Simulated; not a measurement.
All-electron atom: Th V in [Rn]. All-electron calculation, scalar-relativistic Kohn-Sham, r2SCAN, spin-polarised, spherical densities, finite nucleus; meta-GGA in the generalised Kohn-Sham scheme; Fermi nuclear charge, rms radius 5.7848 fm. Program: a radial shooting solver on a logarithmic mesh with Libxc functionals.

Normalised radial functions P(r) = r R(r), r in bohr:

```
   r/bohr * 6s (the largest magnitude, 0.969, reaches the edge; | marks zero)
0.0005596                             |*
0.0007523                             |*
 0.001003                             | *
 0.001349                             | *
 0.001799                             | *
 0.002419                             |  *
 0.003253                             |  *
 0.004338                             |  *
 0.005832                             |   *
 0.007779                             |  *
  0.01046                             | *
  0.01406                             |*
  0.01875                            *|
  0.02521                         *   |
  0.03363                        *    |
  0.04521                        *    |
  0.06079                            *|
  0.08108                             |   *
    0.109                             |      *
   0.1454                             |   *
   0.1955                        *    |
   0.2628                   *         |
   0.3505                          *  |
   0.4713                             |           *
   0.6286                             |             *
   0.8451                          *  |
    1.136       *                     |
    1.515  *                          |
    2.037            *                |
    2.717                      *      |
    3.653                            *|
    4.912                             *
```

6s: eigenvalue -79.260 eV, 5 radial nodes at r = 0.0160, 0.0655, 0.168, 0.372, 0.816 bohr, <r> = 1.53 bohr, 90 % of the charge inside 2.16 bohr.

The run behind this took 0.24 s (wall time) on one thread (processor not recorded).
